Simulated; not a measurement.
`C#CC[SiH3]` + `N=C[O][AlH2]` → `[AlH2][O]/C=N\[SiH3]` + `C#CC`  (ligand exchange at the Si–C bond)

Calculated with an electronic-structure code (gas phase, PBE0-D4/def2-TZVP geometries, no zero-point term in ΔE). CCSD(T)/CBS adds triple-zeta CCSD(T) − MP2 to the extrapolated MP2 energy (def2 sets, frozen cores). This one scheme is used for every species. DFT in def2-TZVPP. Each species was taken in one conformer, which may not be the lowest.

```tsv
level	ΔE (eV)
ωB97X-V	-0.52
HF/def2-TZVPP	-0.62
MP2/def2-TZVPP	-0.54
CCSD/CBS(def2)	-0.52
```

What does CCSD(T)/CBS give? (Estimate.)

Computed: -0.51 eV. The listed levels differ from it by -0.01, -0.11, -0.03, -0.01 eV.

Largest T1 diagnostic among the species: 0.015.

In def2-TZVPP, CCSD(T) changes the Hartree–Fock value by +0.11 eV (the triples alone add +0.01 eV) and MP2 changes it by +0.08 eV.

CCSD(T)/CBS has its own doubt, a few kJ/mol and more with outer-core shells, so smaller differences from it don't rank the levels.

Wall-clock times of runs on species here: PBE0-D4/def2-TZVP vibrational analysis (3 runs), 21 s to 1.9 min each. They ran on 2 to 4 threads of AMD EPYC 9R14 or Arm Neoverse V1. Shared hosts; development build.
